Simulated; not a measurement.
```xyz
11

C     0.3840   -1.4281    0.2850
Si    0.1803    0.3871   -0.0689
N    -1.1243    0.9623    0.8764
Se   -0.4104    0.8404   -2.2336
H    -0.5340   -1.9730    0.0547
H     0.6356   -1.5943    1.3369
H     1.1901   -1.8437   -0.3232
H     1.4884    1.0762    0.1301
H    -1.3375    0.5523    1.7704
H    -1.4488    1.9120    0.8054
H     0.9766    1.1087   -2.6331
```

The species carries charge 0 and has multiplicity 1.

Question: List the PBE0/def2-TZVPP orbital energies in eV. (Estimate.)

Answer: Computed: Occupied: -12361.09, -1803.00, -1583.90, -1420.93, -1420.90, -1420.86, -390.89, -277.77, -214.32, -157.90, -157.79, -157.66, -145.21, -99.92, -99.87, -99.84, -57.91, -57.88, -57.76, -57.67, -57.66, -23.88, -19.81, -19.14, -14.38, -13.94, -11.89, -11.59, -10.79, -10.57, -9.33, -8.64, -7.46, -6.76. Lowest empty: 0.28, 0.91, 1.02, 1.34, 2.27, 2.72, 2.77, 2.97.
